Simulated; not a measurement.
Values are calculated unless marked as measured or tabulated.
The neptunium ion Np2+, 91 electrons, occupied as [Rn] 5f5. Level of theory: Dirac Kohn-Sham, OLYP, spin-unpolarised, spherical densities, point nucleus; open shells are shared between the two j in proportion to 2j + 1 (a radial shooting solver on a logarithmic mesh with Libxc functionals).

Normalised radial functions P(r) = r R(r) (large component), r in bohr:

r           6p3/2    5f5/2
0.001518   0.0026   0.0000
0.002041   0.0045   0.0000
0.002745   0.0075   0.0000
0.00369    0.0125   0.0000
0.004961   0.0206   0.0000
0.00667    0.0330   0.0000
0.008968   0.0515   0.0001
0.01206    0.0769   0.0003
0.01621    0.1083   0.0008
0.02179    0.1399   0.0021
0.02907    0.1576   0.0055
0.03908    0.1403   0.0140
0.05255    0.0647   0.0334
0.07065   -0.0667   0.0740
0.09498   -0.1925   0.1478
0.1277    -0.1952   0.2585
0.1717    -0.0037   0.3795
0.2308     0.2506   0.4368
0.3103     0.2639   0.3324
0.4172    -0.0791   0.0246
0.561     -0.4285  -0.4017
0.7542    -0.3073  -0.7578
1.006      0.2450  -0.8874
1.352      0.7602  -0.7982
1.818      0.8455  -0.5896
2.445      0.5680  -0.3628
3.287      0.2474  -0.1880
4.419      0.0688  -0.0811
5.941      0.0101  -0.0243

6p3/2: eigenvalue -32.614 eV, 4 radial nodes at r = 0.0614, 0.172, 0.395, 0.897 bohr, <r> = 1.86 bohr, 90 % of the charge inside 2.69 bohr. 5f5/2: eigenvalue -14.803 eV, 1 radial node at r = 0.425 bohr, <r> = 1.43 bohr, 90 % of the charge inside 2.34 bohr.

Time and hardware: the run behind this took 0.31 s of wall time on one thread (processor not recorded).
